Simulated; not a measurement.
```yaml
crystal:
  periodic: [false, false, false]
  atoms:
    - {symbol: As, position_ang: [-1.266911, 1.367266, 0.421419]}
    - {symbol: As, position_ang: [-0.228503, 0.207002, 2.313497]}
    - {symbol: As, position_ang: [1.168997, -1.288487, 1.134229]}
    - {symbol: As, position_ang: [1.802978, -0.033972, -1.030193]}
    - {symbol: As, position_ang: [0.702920, 2.050070, -0.866205]}
    - {symbol: As, position_ang: [-0.094620, -1.782779, -1.061136]}
    - {symbol: As, position_ang: [-2.084861, -0.519110, -0.911610]}
basis:
  gaussian: {orbitals: def2-TZVPD}
total_charge: -3
magnetization: {spin_polarized: true, initial_magnetization: 2}
hamiltonian: {xc: pbe0, dispersion: d4}
scf: {omitted_lower_state_checks: [starts]}
output: {orbitals: {seedname: orbitals}}
```

```sh
$ dft run in.yaml --threads 4 --pin off --events-out ev --progress --plain --max-ram 4787MiB
```

Does this run fit into the memory that it is given?

No. It has 378 basis functions, and the program plans for 7 GiB where 5 GiB are given.

The PBE0-D4/def2-TZVPD single point behind this (7 atoms in its input) lasted 6 s of wall time on 4 threads of Intel Xeon at 2.7 GHz. The host was shared, so the time is rough. The program was a development build.
